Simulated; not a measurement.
Consider the substitution at a C–O bond: `O=CO[SiH2]CO` + dimethylamine → `CN(C)C=O` + `OC[SiH2]O`.

Computed with an electronic-structure code on PBE0-D4/def2-TZVP structures; ΔE is electronic, products minus reactants. CBS: MP2 limit from def2 TZ/QZ plus the TZ coupled-cluster correction, frozen cores. Functionals use def2-TZVPP. B3LYP here is the variant with VWN-RPA as its local correlation; programs differ in this. Each species was taken in one conformer, which may not be the lowest.

| level | ΔE (kJ/mol) | difference from CCSD(T)/CBS |
| --- | --- | --- |
| PBE-D4 | -46.2 | -8.8 |
| PBE0-D4 | -43.0 | -5.6 |
| ωB97X-V | -35.2 | 2.2 |
| ωB97M-V | -35.6 | 1.8 |
| PBE | -45.7 | -8.3 |
| r2SCAN | -44.7 | -7.3 |
| PBE0 | -42.7 | -5.3 |
| B3LYP | -39.2 | -1.8 |
| HF/def2-TZVPP | -21.3 | 16.1 |
| CCSD/def2-TZVPP | -32.4 | 5.0 |
| CCSD(T)/def2-TZVPP | -34.9 | 2.5 |
| HF/def2-QZVPP | -21.2 | 16.2 |
| MP2/def2-QZVPP | -42.4 | -5.0 |
| SCS-MP2/def2-QZVPP | -36.9 | 0.5 |
| HF/CBS(def2) | -21.2 | 16.2 |
| MP2/CBS(def2) | -43.5 | -6.1 |
| CCSD(T)/CBS | -37.4 | 0 |

Largest T1 diagnostic among the species: 0.014.

From PBE to PBE0 (25 % exact exchange), in def2-TZVPP and without D4, ΔE moves by +3.0 kJ/mol. In def2-TZVPP, CCSD(T) changes the Hartree–Fock value by −13.6 kJ/mol (the triples alone add −2.4 kJ/mol) and MP2 changes it by −19.7 kJ/mol.

CCSD(T)/CBS has its own doubt, a few kJ/mol and more with outer-core shells, so smaller differences from it don't rank the levels.

Wall times of runs on species here (10 to 12 atoms): PBE-D4/def2-TZVPP single point (4 runs), 1.8 to 3.4 s each; wB97X-V/def2-TZVPP single point (4 runs), 4.9 to 11 s each; MP2/def2-QZVPP single point (4 runs), 12 to 27 s each; CCSD(T)/def2-TZVPP single point (4 runs), 26 s to 5.6 min each. They ran on 2 to 4 threads of Arm Neoverse V1 or Arm Neoverse V2 (where recorded). Some hosts were shared, and the program was a development build.
